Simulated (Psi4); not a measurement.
H₃BO₂S (SMILES OB(O)S), singlet, at a GFN2-xTB geometry.

Input for Psi4:
```
memory 2 GB

molecule {
0 1
B    -0.35711622    0.23409380   -0.14503489
O    -1.52434652   -0.36581358   -0.45159981
H    -2.25687591    0.16960406   -0.75587755
O    -0.09673063    1.56159526   -0.22310111
H    -0.79214977    2.14822031   -0.52157474
S     0.99610353   -0.82598884    0.42577517
H     1.86556754    0.16127460    0.58783146
}

set {
  basis def2-svp
  freeze_core true
}

energy('fno-ccsd(t)')
print_variables()
```

Question: Give the total energy at the level Psi4 with FNO-CCSD(T)/def2-SVP.

Answer: -574.1953 Eh

Question: Estimate the coupled-cluster correlation energy (without the perturbative part) that FNO-CCSD(T)/def2-SVP returns for this input.

Answer: -0.6131 Eh

Question: Predict the number of basis functions from FNO-CCSD(T)/def2-SVP.

Answer: 75

Question: Predict the nuclear repulsion energy from FNO-CCSD(T)/def2-SVP.

Answer: 149.0875 Eh

Question: What MP2 correlation energy does FNO-CCSD(T)/def2-SVP give?

Answer: -0.5834 Eh

Question: Roughly what does it cost on one core?

Answer: about 17 core-seconds (a rough figure).
